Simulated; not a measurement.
Kinetic energies: the exact non-interacting value of the Kohn-Sham orbitals and orbital-free approximations, in hartree. Species: F5+ [He] 2s2; N [He] 2s2 2p3; Cm+ [Rn] 5f7 7s2; Lr+ [Rn] 5f14 7s2; Sr2+ [Kr]. Method: non-relativistic Kohn-Sham, r2SCAN, spin-polarised, spherical densities, point nucleus; meta-GGA in the generalised Kohn-Sham scheme; computed with a radial shooting solver on a logarithmic mesh with Libxc functionals. Every spin shell is full or empty, so the densities are truly spherical. Functionals are evaluated on that one density, not self-consistently.

functional,F5+,N,Cm+,Lr+,Sr2+
exact,87.9139,54.4338,28392.1,33557.3,3131.15
Thomas-Fermi,78.531,49.501,27162,32135,2951.2
von Weizsacker,78.270,44.127,9456.2,10911,1426.5
TF + vW,156.80,93.628,36618,43046,4377.8
TF + vW/9,87.227,54.404,28213,33347,3109.8
TF + vW/5,94.184,58.326,29053,34317,3236.6
APBEK,87.276,54.598,28411,33578,3135.8
Thakkar,87.414,54.601,28163,33278,3116.6
Pearson,83.659,52.754,28175,33305,3099.6
PG1,125.91,75.237,31682,37340,3659.8
DePristo-Kress,86.111,54.093,28340,33494,3129.8

Time and hardware: 5 timed runs behind this needed 0.08 to 0.57 s of wall time each (median 0.16 s), on one thread (processor not recorded).
